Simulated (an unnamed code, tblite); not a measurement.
Removing and adding an electron: Ge(NCO)H3 (CH3GeNO). Charge 0, multiplicity 1. Geometry: r2SCAN-D4/def2-SVP. The unnamed code, gas phase; energy differences of separate SCF runs; the oxidised species was run as a doublet alone; the reduced species was run as a doublet alone.

Cartesian coordinates in Å:
```
Ge 0.733 0.784 0.116
N -0.353 -0.676 0.102
C -1.269 -1.403 -0.176
O -2.145 -2.150 -0.415
H 1.175 1.062 -1.325
H 1.922 0.424 1.006
H -0.064 1.959 0.692
```

The xTB rows come from tblite. HOMO above LUMO, or a gap near zero within one spin, warns that the state may not be the lowest or that an electron is smeared out.

Estimate orbital energies and vertical ionisation energies and electron affinities at: GFN1-xTB; GFN2-xTB; PBE-D4/def2-TZVP; PBE-D4/def2-TZVPD; r2SCAN-D4/def2-TZVP; r2SCAN-D4/def2-TZVPD; PBE0-D4/def2-TZVP; PBE0-D4/def2-TZVPD.


```tsv
level	−HOMO (eV)	vertical IE (eV)	−LUMO (eV)	vertical EA (eV)	HOMO–LUMO gap (eV)	IE − EA (eV)	remarks
GFN1-xTB	12.89	15.94	7.31	3.62	5.59	12.33	–
GFN2-xTB	11.91	14.97	5.77	2.20	6.13	12.77	–
PBE-D4/def2-TZVP	7.00	10.33	0.76	–	6.24	–	gap within one spin near zero (+1 doublet)
PBE-D4/def2-TZVPD	7.04	–	0.99	-0.73	6.05	–	HOMO above zero (-1 doublet)
r2SCAN-D4/def2-TZVP	7.32	10.44	0.39	–	6.92	–	–
r2SCAN-D4/def2-TZVPD	7.33	–	0.54	-0.87	6.80	–	HOMO above zero (-1 doublet)
PBE0-D4/def2-TZVP	8.39	10.61	-0.10	–	8.49	–	–
PBE0-D4/def2-TZVPD	8.41	–	0.26	-0.86	8.16	–	HOMO above zero (-1 doublet)
```

   A HOMO above zero means that the electron is unbound at that level or that self-interaction error raises the level; the energy of removing that electron tells which. Raw xTB energy differences between charge states are shifted by several eV; the methods need an empirical correction for them. A negative affinity means that the extra electron isn't bound; its size then hangs on the basis.

Run times (inputs of 7 atoms), on Intel Xeon Platinum 8581C: PBE0-D4/def2-TZVP single point in the unnamed code (2 runs), 1.2 to 3.3 s each on 4 threads; r2SCAN-D4/def2-TZVP single point in the unnamed code (2 runs), 2.7 to 6.5 s each on 4 threads; r2SCAN-D4/def2-TZVPD single point in the unnamed code (2 runs), 1.4 to 12 s each on 4 threads. Each time covers all that its run computed. The hosts were shared, so the times are rough. The unnamed code was a development build.
